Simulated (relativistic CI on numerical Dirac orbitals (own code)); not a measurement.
## What each ingredient does to the levels of Cf⁴³⁺

Base calculation: Dirac-Coulomb-Breit CI, KLI orbitals optimised for each configuration, model QED, unscaled Slater integrals.

Configuration list (outside the closed core [Ar] 3d10): 4s2 4p6 4d10 4f9, 4s2 4p6 4d9 4f10, 4s2 4p6 4d10 4f8 5s, 4s2 4p6 4d8 4f11, 4s2 4p5 4d10 4f10, 4s2 4p6 4d10 4f7 5s2, 4s2 4p6 4d10 4f8 5p, 4s2 4p6 4d10 4f8 5d, 4s 4p6 4d10 4f10, 4p6 4d10 4f11, 4s 4p5 4d10 4f11, 4p6 4d10 4f9 5s2. Levels of other configurations are missing.

Variants: (1) only the first 3 configurations. Shifts of the energy above 4s2 4p6 4d10 4f9 4I°_15/2, in cm⁻¹, for the lowest level and the first level of each name with at least 55 % of one term (blank where a level changes its place among those of its configuration and J or its character, or is not in the variant):

```tsv
Level	Base	Δ(1)
4s2 4p6 4d10 4f9 4I°_15/2	0	0
4s2 4p6 4d10 4f9 6H°_13/2	125604	-531
4s2 4p6 4d10 4f9 4M°_21/2	178149	-4606
4s2 4p6 4d10 4f9 4M°_19/2	316545	-4158
4s2 4p6 4d10 4f9 4P°_1/2	323548	+3293
```

At this charge energies of transitions that change n are usually good to better than 1 %, and those within a shell (Δn = 0) to a few per cent.

Ionisation energy from the two ground configurations alone: base 2114.93 eV. The NIST ASD value (theoretical) is 2050 eV. The gap of more than 2 % comes from missing correlation, or from a tabulated value that is itself an estimate.

LS names give the leading component of a level, which can be under half, so a name can repeat, a term be missing and a line seem to break the LS rules.

Run times: of two timed runs behind this, the shorter took 1 s of wall time and the longer 9.6 s, on one thread (processor not recorded).
